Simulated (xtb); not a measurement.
xtb input (GFN2-xTB):

```bash
xtb mol.xyz --gfn 2 --ohess tight --chrg 1 --uhf 1
```
mol.xyz:
```
4

B      0.56891043    -0.00037340    -0.00672831
N     -0.62497141    -0.00862625    -0.01730924
H      1.70399528     0.04010264     0.01813191
H     -1.61703400    -0.00784528    -0.05625151
```

End of the output:

```
   ------------------------------------------------------------------------
    298.15    0.441789E-02    0.252144E-01    0.252485E-01   -0.340920E-04
   ------------------------------------------------------------------------

         :::::::::::::::::::::::::::::::::::::::::::::::::::::
         ::                  THERMODYNAMIC                  ::
         :::::::::::::::::::::::::::::::::::::::::::::::::::::
         :: total free energy          -4.577213644406 Eh   ::
         ::.................................................::
         :: total energy               -4.577179552401 Eh   ::
         :: zero point energy           0.020796518888 Eh   ::
         :: G(RRHO) w/o ZPVE           -0.020830610893 Eh   ::
         :: G(RRHO) contrib.           -0.000034092005 Eh   ::
         :::::::::::::::::::::::::::::::::::::::::::::::::::::

optimized geometry written to: xtbopt.xyz

           -------------------------------------------------
          | TOTAL ENERGY               -4.577179552401 Eh   |
          | TOTAL ENTHALPY             -4.551965144183 Eh   |
          | TOTAL FREE ENERGY          -4.577213644406 Eh   |
          | GRADIENT NORM               0.000359285996 Eh/α |
          | HOMO-LUMO GAP               6.386407456637 eV   |
           -------------------------------------------------

------------------------------------------------------------------------
------------------------------------------------------------------------
 total:
 SCF:
 ANC optimizer:
 analytical hessian:
```
